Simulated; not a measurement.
Isolated molecules relaxed with PBE0-D4/def2-TZVP; ΔE leaves out vibrations. CCSD(T)/CBS adds triple-zeta CCSD(T) − MP2 to the extrapolated MP2 energy (def2 sets, frozen cores). This one scheme is used for every species. One conformer a species, not always the lowest.

Consider the ligand exchange at the Si–S bond: `C[Si](C)(N)S` + H–F → `C[Si](C)(N)F` + H₂S.

| level | ΔE (kcal/mol) |
| --- | --- |
| CCSD(T)/def2-TZVPP | -22.5 |
| HF/CBS(def2) | -28.7 |

Problem. What does CCSD(T)/CBS give? (An estimate is asked.)

Solution. Computed: -21.6 kcal/mol. The listed levels differ from it by -0.9, -7.1 kcal/mol.

Largest T1 diagnostic among the species: 0.010.

The D4 term adds +2.7 kcal/mol with B3LYP and +1.5 kcal/mol with PBE0; it sums over pairs of atoms, weighted by their polarisabilities, and B3LYP, whose exchange is more repulsive, gets the larger term. In def2-TZVPP, CCSD(T) changes the Hartree–Fock value by +5.7 kcal/mol (the triples alone add +1.1 kcal/mol) and MP2 changes it by +7.4 kcal/mol.

B3LYP here is the variant with VWN-RPA as its local correlation; programs differ in this.

CCSD(T)/CBS has its own doubt, a few kJ/mol and more with outer-core shells, so smaller differences from it don't rank the levels.

Wall times of runs on species here (2 to 14 atoms): PBE0-D4/def2-TZVPP single point (4 runs), 0.15 to 4.9 s each; CCSD(T)/def2-TZVPP single point (4 runs), 0.25 s to 15 min each. They ran on 2 to 4 threads of Arm Neoverse V1 or Intel Xeon at 2.8 GHz (where recorded). Some hosts were shared, so the times are rough. The program was a development build.
